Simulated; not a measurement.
A set of 12 reactions (atomization), with CCSD(T)/CBS values in kJ/mol:

```json
{"reaction": "`C[SiH](C)[SiH3]` → 2 C• + 10 H• + 2 Si•", "ΔE": "4787.8"}
{"reaction": "`C=CC(C)C` → 5 C• + 10 H•", "ΔE": "6065.4"}
{"reaction": "`CCCOCF` → 4 C• + F• + 9 H• + O•", "ΔE": "5883.6"}
{"reaction": "`CCCCC(=O)OC(C)C` → 8 C• + 16 H• + 2 O•", "ΔE": "10730.4"}
{"reaction": "`N=C=[CH][GaH][SiH3]` → 2 C• + Ga• + 6 H• + N• + Si•", "ΔE": "3761.3"}
{"reaction": "`FC(F)=C(F)Br` → Br• + 2 C• + 3 F•", "ΔE": "2283.9"}
{"reaction": "`C[C@@H](F)[C@@H](C)F` → 4 C• + 2 F• + 8 H•", "ΔE": "5538.5"}
{"reaction": "`ClC(Cl)[CH2][GaH2]` → 2 C• + 2 Cl• + Ga• + 5 H•", "ΔE": "3158.2"}
{"reaction": "`C[O][Ga]([OH])[F]` → C• + F• + Ga• + 4 H• + 2 O•", "ΔE": "3327.7"}
{"reaction": "`BN(B)[SiH2]C` → 2 B• + C• + 9 H• + N• + Si•", "ΔE": "5087.3"}
{"reaction": "`O=C(O)c1ccccc1` → 7 C• + 6 H• + 2 O•", "ΔE": "7324.1"}
{"reaction": "`CO[SiH2]Br` → Br• + C• + 5 H• + O• + Si•", "ΔE": "3149.4"}
```

Gas-phase electronic energies from the program, PBE0-D4/def2-TZVP geometries. CBS: MP2 limit from def2 TZ/QZ plus the TZ coupled-cluster correction, frozen cores. This one scheme is used for every species, atoms too. For atomizations the MP2-based limit and the directly extrapolated one differ by several kJ/mol either way, and by 10 to 25 for some Ge, Se and Sn compounds, so smaller differences from it don't rank the levels. DFT in def2-TZVPP. B3LYP here is the variant with VWN-RPA as its local correlation; programs differ in this. Open shells (•) are unrestricted, without spin–orbit coupling. Spin–orbit coupling would lower the free atoms: a little for B, C, Cl, F, O, Si; clearly for Br, Ga. For Br, Ga outer-core shells are correlated without core-valence functions, so the limit isn't a true one: a few kJ/mol of doubt a bond, and 10 to 20 or more in all where bonds break to atoms. Scalar relativity is left out up to krypton. One conformer a species, not always the lowest. Close contacts that the SMILES don't draw, and that count in the energies: Ga···Cl 2.80 Å in `ClC(Cl)[CH2][GaH2]`.

(1) Give the mean, mean absolute and largest difference (level minus CCSD(T)/CBS, kJ/mol) for: LDA (SPW92), PBE-D4, BLYP-D4, r2SCAN-D4, B3LYP-D4, r2SCANh-D4, BHLYP-D4, CAM-B3LYP-D4, ωB97X-V, B2PLYP, revPBE, r2SCANh, MP2/def2-TZVPP, MP2/CBS(def2). (Estimate.)

The largest T1 diagnostic in the set is 0.015, for `N=C=[CH][GaH][SiH3]` (customary mark 0.02).

CCSD(T)/CBS is a level of theory with its own doubt, and the functionals carry their triple-zeta basis error, so these figures describe this set and don't rank the functionals.

## Answers

(1) Computed: 
```json
{"level": "LDA (SPW92)", "mean": "756.7", "mean absolute": "756.7", "largest": "1572.4"}
{"level": "PBE-D4", "mean": "117.6", "mean absolute": "118.0", "largest": "341.5"}
{"level": "BLYP-D4", "mean": "-9.4", "mean absolute": "32.3", "largest": "71.3"}
{"level": "r2SCAN-D4", "mean": "22.8", "mean absolute": "26.2", "largest": "91.6"}
{"level": "B3LYP-D4", "mean": "-2.4", "mean absolute": "20.7", "largest": "-55.0"}
{"level": "r2SCANh-D4", "mean": "-8.9", "mean absolute": "14.9", "largest": "-47.6"}
{"level": "BHLYP-D4", "mean": "-148.3", "mean absolute": "148.3", "largest": "-287.2"}
{"level": "CAM-B3LYP-D4", "mean": "23.8", "mean absolute": "31.8", "largest": "64.7"}
{"level": "ωB97X-V", "mean": "13.0", "mean absolute": "16.5", "largest": "37.8"}
{"level": "B2PLYP", "mean": "-49.8", "mean absolute": "49.8", "largest": "-98.1"}
{"level": "revPBE", "mean": "-96.1", "mean absolute": "99.6", "largest": "-182.6"}
{"level": "r2SCANh", "mean": "-16.4", "mean absolute": "19.3", "largest": "-51.5"}
{"level": "MP2/def2-TZVPP", "mean": "-29.6", "mean absolute": "56.9", "largest": "-121.2"}
{"level": "MP2/CBS(def2)", "mean": "90.4", "mean absolute": "93.3", "largest": "258.1"}
```

Wall times of runs on species here (6 to 26 atoms): BLYP-D4/def2-TZVPP single point (12 runs), 0.95 to 7 s each on 2 to 4 threads, plus one NVIDIA H100 GPU for 2 of the runs; PBE0-D4/def2-TZVPP single point (12 runs), 1.4 to 10 s each on 2 to 4 threads, plus one NVIDIA H100 GPU for 2 of the runs; CAM-B3LYP-D4/def2-TZVPP single point (12 runs), 1.7 to 9.5 s each on 2 to 4 threads, plus one NVIDIA H100 GPU for 2 of the runs; B3LYP-D4/def2-TZVPP single point (12 runs), 2 to 11 s each on 2 to 4 threads, plus one NVIDIA H100 GPU for 2 of the runs; PBE0-D4/def2-TZVP relaxation (12 runs), 11 to 94 s each on 2 to 4 threads, plus one NVIDIA H100 GPU for 2 of the runs; PBE0-D4/def2-TZVP vibrational analysis (11 runs), 73 s to 4.3 min each on 2 to 4 threads, plus one NVIDIA H100 GPU for one of the runs. They ran on various AMD EPYC, Arm Neoverse and Intel Xeon processors. The hosts and some GPUs were shared with other jobs. The program was a development build.
